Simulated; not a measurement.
Results of a calculation; reference values are marked as such.
The rubidium ion Rb3+, 34 electrons, occupied as [Ar] 3d10 4s2 4p4 (the NIST ground configuration). Level of theory: non-relativistic Kohn-Sham, RPBE, spin-unpolarised, spherical densities, point nucleus; relativity is left out, which matters for an element this heavy (a radial shooting solver on a logarithmic mesh with Libxc functionals).

Unscreened Slater integrals over Kohn-Sham orbitals (cm^-1). Empty in this configuration: 4d.

integral,value
"F0(4p,4p)",125000
"F2(4p,4p)",66359
"F0(4p,4s)",131500
"G1(4p,4s)",89549
"F0(4p,3d)",161580
"F2(4p,3d)",35564
"G1(4p,3d)",11711
"G3(4p,3d)",11048
"F0(4p,3p)",161510
"F2(4p,3p)",35435
"G0(4p,3p)",8904.4
"G2(4p,3p)",10474
"F0(4p,4d)",103300
"F2(4p,4d)",50147
"G1(4p,4d)",60991
"G3(4p,4d)",37265
"F0(4s,4s)",139320
"F0(4s,3d)",177330
"G2(4s,3d)",14545
"F0(4s,3p)",177280
"G1(4s,3p)",12907
"F0(4s,4d)",106650
"G2(4s,4d)",42371
"F0(3d,3d)",384580
"F2(3d,3d)",186320
"F4(3d,3d)",117690
"F0(3d,3p)",379310
"F2(3d,3p)",182770
"G1(3d,3p)",217790
"G3(3d,3p)",136440
"F0(3d,4d)",121380
"F2(3d,4d)",19384
"F4(3d,4d)",8060.8
"G0(3d,4d)",6597.8
"G2(3d,4d)",7041.4
"G4(3d,4d)",5198.3
"F0(3p,3p)",378540
"F2(3p,3p)",190500
"F0(3p,4d)",121040
"F2(3p,4d)",18524
"G1(3p,4d)",4772.2
"G3(3p,4d)",4293.2
"F0(4d,4d)",90441
"F2(4d,4d)",46500
"F4(4d,4d)",30569

Derived for the open shells (J is the average intra-shell exchange parameter used in DFT+U). 4p: J = F2/5 = 13270 cm^-1.

Time and hardware: the run behind this needed 0.1 s of wall time on one thread (processor not recorded).
